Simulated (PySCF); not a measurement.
Work out the structure from these simulated measurements.

Elements present: B, C, H and P. Monoisotopic mass: 118.1083 u.

* Rotational structure: rotational constants A, B, C: 2.771, 1.335, 1.124 GHz [PBE0-D3(BJ)/def2-SVP]
* Triplet: lowest triplet excitation (Tamm–Dancoff): 7.13 eV [TDA CAM-B3LYP/def2-SVPD]
* UV, strongest line: among the 10 lowest singlet transitions: S8 at 8.44 eV (147 nm, f = 0.105) [TDDFT CAM-B3LYP/def2-SVPD]
* 13C NMR: chemical shifts (computed TMS as zero) by class: 31.6 (1 C), 23.3 (1 C), 17.7 (1 C), 14.6 (1 C), 2.4 (1 C) ppm [GIAO B97-2/pcSseg-1]
* XPS: P2p3/2 137.1, B1s 193.0, C1s 290.8, C1s 290.8, C1s 290.9, C1s 291.0, C1s 291.0, P1s 2150.7 eV [ΔSCF SCAN, pcX-2 on the ionised atom, pcseg-1 elsewhere, spin-free X2C, 2p3/2 from a spin–orbit splitting computed afterwards within the 2p shell]
* Valence photoelectron: vertical ionisation energy: 10.04 eV [ΔSCF CAM-B3LYP/def2-SVPD]

The electronic properties come from PySCF, for the isolated species, density fitting. Levels stand in brackets. The structure is a single PBE0-D3(BJ)/def2-SVP conformer in the gas phase; no vibrational or solvent corrections. NMR values are class means; diastereotopic atoms form classes of their own.

Task: Which formula fits the mass and the elements?

Result: C5H16BP (calculated 118.1083). No other formula that holds each of these elements comes within 0.0003 u with a fitting electron parity and a possible valence count.

Task: What is the compound? Reason from the data.

Result: Numbering: `[BH3-:1][P@@H+:2]([CH3:3])[C@@H:4]([CH3:5])[CH2:6][CH3:7]`. 5 carbons fall into 5 classes; from least to most shielded: sp3 carbon bound to phosphorus [C4] (31.6 ppm), chain CH2 carbon [C6] (23.3 ppm), methyl carbon [C5] (17.7 ppm), methyl carbon [C7] (14.6 ppm), sp3 carbon bound to phosphorus [C3] (2.4 ppm). The core levels belong to: P2p3/2 137.1 eV, phosphorus bonded to B, 2 C and H [P2]; B1s 193.0 eV, four-coordinate boron [B1]; C1s 290.8 eV, methyl carbon [C7]; C1s 290.8 eV, chain CH2 carbon [C6]; C1s 290.9 eV, sp3 carbon bound to phosphorus [C4]; C1s 291.0 eV, methyl carbon [C5]; C1s 291.0 eV, sp3 carbon bound to phosphorus [C3]; P1s 2150.7 eV, phosphorus bonded to B, 2 C and H [P2]. The first electron is taken from the HOMO, whose largest Löwdin shares are 0.32 on the four-coordinate boron, 0.23 on a B–H hydrogen, 0.19 on the phosphorus bonded to B, 2 C and H and 0.09 on an sp3 carbon bound to phosphorus. The optimised geometry has point group C1 and is an asymmetric top. Structure: `[BH3-][P@@H+](C)[C@@H](C)CC`. Computed isomers that give other values at the same levels: `[BH3-][P@@H+](CC)CCC` (smallest rotational constant: 0.875 GHz; this holds for the one conformer computed). The assignments are read from this structure; whether some other isomer fits the data as well wasn't checked. The mirror image fits equally.

The values belong to the conformer `[BH3-:1][P@@H+:2]([CH3:3])[C@@H:4]([CH3:5])[CH2:6][CH3:7]`: B1–P2–C4–C5 173°, P2–C4–C6–C7 169°.

Cost: 5 timed runs behind this (inputs of 23 atoms) took 34 s to 11 min of wall time each (median 1.9 min), on one thread of Arm Neoverse V2 or Intel Xeon Platinum 8488C. Of these: B97-2/pcSseg-1 NMR shielding, 34 s; PBE0-D3(BJ)/def2-SVP geometry optimisation (2 runs), 1.7 to 1.9 min each; TDDFT CAM-B3LYP/def2-SVPD, 11 min. This isn't a like-for-like benchmark. The hosts were shared with other jobs, which can slow a run.
